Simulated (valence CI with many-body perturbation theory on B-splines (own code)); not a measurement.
**Lv109+: electric-dipole lines**

Level of theory: configuration interaction combined with many-body perturbation theory (CI+MBPT): five valence electrons over a frozen Dirac-Fock core [He], radial functions for each j: 11 s, 11 p, 10 d, 8 f, 5 g, 2 h, with the one-electron correlation potential Σ1, the two-electron term Σ2, the three-electron term Σ3, Breit, model QED; selected CI, second order for the rest, scaled by the run's own slope (own B-spline code, finite nucleus).

The last digits are not significant, and no measured levels were compared; by estimate large intervals hold to a few tenths of a per cent, small ones and those within an open d or f shell to about a per cent. Among the levels kept, up to 5200 cm⁻¹ of a level comes from second order outside the variational space, and about a tenth of that is noise between levels of different J, which matters for small intervals. The start configuration was taken from a lighter ion of the sequence.

Lines 101 to 150 of 600 in falling wavelength, among levels below 40292 eV, chosen from the strongest by gf and those to the six lowest levels. Wavelengths and rates use the calculated energies. Electric multipoles are in the length gauge, E1 and E2 with the static RPA response of the core. Weak lines are less certain than strong ones. Lines between different terms over intervals too small for the method are left out, as are lines whose strength nearly cancels. The highest levels of a list are the least certain.

Levels are named by their leading jj configuration (3d3/2^4 stands for four electrons in 3d with j = 3/2), which in mixed levels can hold well under half, so a name can repeat and another be missing. Letters in brackets count levels of one name in rising energy.

```tsv
λ vac (nm)	Upper	Lower	A (s⁻¹)	S (a.u.) with core polarisation	S without
1.808	(2s 2p1/2^2 2p3/2 3d5/2) J=5/2 [b]	(2s^2 2p1/2 2p3/2 3d5/2) J=3/2 [a]	2.42e+10	4.24e-04	4.24e-04
1.807	(2s 2p1/2^2 2p3/2 3d5/2) J=7/2 [b]	(2s^2 2p1/2 2p3/2 3d5/2) J=7/2 [a]	1.95e+10	4.55e-04	4.56e-04
1.791	(2s 2p1/2^2 2p3/2 3p3/2) J=5/2 [b]	(2s^2 2p1/2 2p3/2 3p3/2) J=7/2	6.16e+10	1.05e-03	1.05e-03
1.787	(2s 2p1/2^2 2p3/2 3p3/2) J=5/2 [b]	(2s^2 2p1/2 2p3/2 3p3/2) J=5/2 [a]	1.64e+10	2.77e-04	2.77e-04
1.784	(2s 2p1/2^2 2p3/2 3d5/2) J=3/2 [b]	(2s^2 2p1/2 2p3/2 3d5/2) J=5/2 [a]	2.82e+10	3.16e-04	3.16e-04
1.767	(2s 2p1/2^2 2p3/2 3p1/2) J=3/2 [b]	(2s^2 2p1/2 2p3/2 3p1/2) J=5/2	9.58e+10	1.04e-03	1.04e-03
1.765	(2s 2p1/2^2 2p3/2 3p1/2) J=1/2	(2s^2 2p1/2 2p3/2 3p1/2) J=3/2 [a]	5.35e+10	2.90e-04	2.91e-04
1.717	(2s 2p1/2^2 2p3/2 3s) J=3/2 [b]	(2s^2 2p1/2 2p3/2 3s) J=5/2	5.29e+10	5.28e-04	5.29e-04
1.658	(2s 2p1/2^2 2p3/2 3d5/2) J=3/2 [a]	(2s 2p1/2^2 2p3/2 3p3/2) J=3/2 [b]	4.13e+10	3.72e-04	3.72e-04
1.604	(2s 2p1/2^2 2p3/2 3d5/2) J=1/2	(2s 2p1/2^2 2p3/2 3p3/2) J=1/2 [b]	1.24e+11	5.05e-04	5.05e-04
1.589	(2s 2p1/2^2 2p3/2^2) J=3/2	(2s^2 2p1/2 2p3/2^2) J=5/2	1.17e+11	9.30e-04	9.32e-04
1.573	(2s 2p1/2^2 2p3/2^2) J=3/2	(2s^2 2p1/2 2p3/2^2) J=3/2	3.09e+10	2.38e-04	2.38e-04
1.532	(2p1/2^2 2p3/2^3) J=3/2	(2s 2p1/2 2p3/2^3) J=5/2	2.00e+11	1.42e-03	1.42e-03
1.477	(2p1/2^2 2p3/2^3) J=3/2	(2s 2p1/2 2p3/2^3) J=3/2 [a]	4.50e+10	2.87e-04	2.87e-04
1.459	(2s^2 2p1/2^2 5d3/2) J=3/2	(2s^2 2p1/2^2 5p1/2) J=1/2	1.71e+13	1.05e-01	1.05e-01
1.449	(2s^2 2p1/2^2 5p3/2) J=3/2	(2s^2 2p1/2^2 5s) J=1/2	1.79e+13	1.08e-01	1.08e-01
1.398	(2s^2 2p1/2 2p3/2 3d5/2) J=3/2 [b]	(2s^2 2p1/2 2p3/2 3p3/2) J=1/2 [b]	1.11e+12	5.98e-03	5.98e-03
1.392	(2s^2 2p1/2 2p3/2 3d5/2) J=3/2 [a]	(2s^2 2p1/2 2p3/2 3p3/2) J=5/2 [b]	8.74e+10	4.66e-04	4.66e-04
1.392	(2s^2 2p1/2 2p3/2 3d5/2) J=1/2	(2s^2 2p1/2 2p3/2 3p3/2) J=1/2 [b]	1.30e+12	3.46e-03	3.46e-03
1.392	(2s^2 2p1/2 2p3/2 3d5/2) J=5/2 [a]	(2s^2 2p1/2 2p3/2 3p3/2) J=5/2 [b]	6.43e+11	5.14e-03	5.14e-03
1.391	(2s^2 2p1/2 2p3/2 3d5/2) J=3/2 [a]	(2s^2 2p1/2 2p3/2 3p3/2) J=3/2 [b]	8.14e+11	4.32e-03	4.32e-03
1.391	(2s^2 2p1/2 2p3/2 3d5/2) J=5/2 [a]	(2s^2 2p1/2 2p3/2 3p3/2) J=3/2 [b]	1.05e+11	8.33e-04	8.33e-04
1.380	(2s 2p1/2^2 2p3/2 3d5/2) J=5/2 [a]	(2s 2p1/2^2 2p3/2 3p3/2) J=5/2 [a]	9.48e+11	7.38e-03	7.39e-03
1.375	(2s 2p1/2^2 2p3/2 3d5/2) J=7/2 [a]	(2s 2p1/2^2 2p3/2 3p3/2) J=5/2 [a]	1.86e+12	1.91e-02	1.91e-02
1.369	(2s 2p1/2^2 2p3/2 3d5/2) J=3/2 [a]	(2s 2p1/2^2 2p3/2 3p3/2) J=1/2 [a]	8.44e+11	4.28e-03	4.28e-03
1.366	(2s 2p1/2^2 2p3/2 3d5/2) J=5/2 [b]	(2s 2p1/2^2 2p3/2 3p3/2) J=3/2 [b]	2.03e+12	1.53e-02	1.53e-02
1.364	(2s 2p1/2^2 2p3/2 3d5/2) J=3/2 [b]	(2s 2p1/2^2 2p3/2 3p3/2) J=1/2 [b]	1.69e+12	8.48e-03	8.48e-03
1.361	(2s^2 2p1/2 2p3/2 3d5/2) J=5/2 [b]	(2s^2 2p1/2 2p3/2 3p3/2) J=5/2 [b]	2.99e+11	2.23e-03	2.23e-03
1.359	(2s^2 2p1/2 2p3/2 3d5/2) J=5/2 [b]	(2s^2 2p1/2 2p3/2 3p3/2) J=3/2 [b]	1.80e+12	1.34e-02	1.34e-02
1.357	(2s^2 2p1/2 2p3/2 3d5/2) J=7/2 [b]	(2s^2 2p1/2 2p3/2 3p3/2) J=5/2 [b]	1.99e+12	1.96e-02	1.96e-02
1.355	(2s^2 2p1/2^2 3d5/2) J=5/2	(2s^2 2p1/2^2 3p3/2) J=3/2	2.51e+12	1.85e-02	1.85e-02
1.354	(2s 2p1/2^2 2p3/2 3d5/2) J=9/2	(2s 2p1/2^2 2p3/2 3p3/2) J=7/2	2.47e+12	3.03e-02	3.03e-02
1.352	(2s 2p1/2^2 2p3/2 3d5/2) J=3/2 [b]	(2s 2p1/2^2 2p3/2 3p3/2) J=3/2 [b]	5.43e+11	2.65e-03	2.65e-03
1.349	(2s 2p1/2^2 2p3/2 3d5/2) J=7/2 [b]	(2s 2p1/2^2 2p3/2 3p3/2) J=5/2 [b]	2.52e+12	2.44e-02	2.44e-02
1.347	(2s 2p1/2^2 2p3/2 3d5/2) J=3/2 [a]	(2s 2p1/2^2 2p3/2 3p3/2) J=5/2 [a]	2.32e+11	1.12e-03	1.12e-03
1.340	(2s^2 2p1/2 2p3/2 3d5/2) J=7/2 [a]	(2s^2 2p1/2 2p3/2 3p3/2) J=7/2	8.20e+10	7.79e-04	7.79e-04
1.337	(2s^2 2p1/2 2p3/2 3d5/2) J=7/2 [a]	(2s^2 2p1/2 2p3/2 3p3/2) J=5/2 [a]	2.57e+12	2.43e-02	2.43e-02
1.332	(2s^2 2p1/2 2p3/2 3d5/2) J=9/2	(2s^2 2p1/2 2p3/2 3p3/2) J=7/2	2.63e+12	3.06e-02	3.06e-02
1.331	(2s 2p1/2^2 2p3/2 3d5/2) J=5/2 [a]	(2s 2p1/2^2 2p3/2 3p3/2) J=3/2 [a]	1.48e+12	1.04e-02	1.04e-02
1.321	(2s 2p1/2^2 2p3/2 3d5/2) J=1/2	(2s 2p1/2^2 2p3/2 3p3/2) J=1/2 [a]	1.98e+12	4.50e-03	4.50e-03
1.317	(2s^2 2p1/2 2p3/2 3d5/2) J=3/2 [b]	(2s^2 2p1/2 2p3/2 3p3/2) J=5/2 [b]	1.39e+11	6.25e-04	6.25e-04
1.314	(2s 2p1/2^2 2p3/2 3d5/2) J=5/2 [b]	(2s 2p1/2^2 2p3/2 3p3/2) J=5/2 [b]	4.00e+11	2.68e-03	2.68e-03
1.310	(2s^2 2p1/2 2p3/2 3d5/2) J=1/2	(2s^2 2p1/2 2p3/2 3p3/2) J=3/2 [b]	1.78e+11	3.95e-04	3.95e-04
1.308	(2s^2 2p1/2 2p3/2 3d5/2) J=3/2 [a]	(2s^2 2p1/2 2p3/2 3p3/2) J=3/2 [a]	1.70e+11	7.52e-04	7.52e-04
1.308	(2s^2 2p1/2 2p3/2 3d5/2) J=5/2 [a]	(2s^2 2p1/2 2p3/2 3p3/2) J=3/2 [a]	1.79e+12	1.18e-02	1.18e-02
1.308	(2s^2 2p1/2 2p3/2 3d5/2) J=3/2 [a]	(2s^2 2p1/2 2p3/2 3p3/2) J=1/2 [a]	1.55e+12	6.85e-03	6.85e-03
1.305	(2s^2 2p1/2 2p3/2 3d5/2) J=5/2 [a]	(2s^2 2p1/2 2p3/2 3p3/2) J=7/2	4.68e+10	3.08e-04	3.08e-04
1.303	(2s^2 2p1/2 2p3/2 3d5/2) J=3/2 [a]	(2s^2 2p1/2 2p3/2 3p3/2) J=5/2 [a]	5.15e+10	2.25e-04	2.25e-04
1.302	(2s^2 2p1/2 2p3/2 3d5/2) J=5/2 [a]	(2s^2 2p1/2 2p3/2 3p3/2) J=5/2 [a]	4.36e+10	2.85e-04	2.85e-04
1.300	(2s 2p1/2^2 2p3/2 3d5/2) J=3/2 [a]	(2s 2p1/2^2 2p3/2 3p3/2) J=3/2 [a]	1.51e+12	6.54e-03	6.54e-03
```

Cost: the calculation behind this took 72 s of wall time on one thread of Arm Neoverse V1. The host was shared with other jobs.
